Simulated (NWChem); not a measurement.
GaH₅O₂; SMILES of its parts O.[OH][GaH2]

```xyz
8

Ga     0.2742     0.5041    -0.0001
H      0.7511     1.0466    -1.4008
H      0.8250     0.8213     1.4424
O     -1.5078    -0.1068     0.0678
H     -2.0280     0.1126    -0.7261
O      0.4763    -1.6513    -0.0775
H     -0.5325    -1.5323    -0.0289
H      0.7347    -2.0104     0.7939
```
Atoms are numbered in this order, from 1.

Structure relaxed at the PBE-D3(BJ)/def2-SVP level.

Problem. List the 4 lowest vertical singlet excitations from PBE0/6-31G* (spherical d), TDA (NWChem).

Solution. 
| state | energy (eV) | oscillator strength | leading excitation (squared amplitude) |
|---|---|---|---|
| S1 | 6.52 | 0.003 | HOMO → LUMO (0.94) |
| S2 | 7.02 | 0.015 | HOMO → LUMO+1 (0.78) |
| S3 | 7.41 | 0.017 | HOMO−1 → LUMO (0.63) |
| S4 | 7.56 | 0.045 | HOMO−2 → LUMO (0.79) |
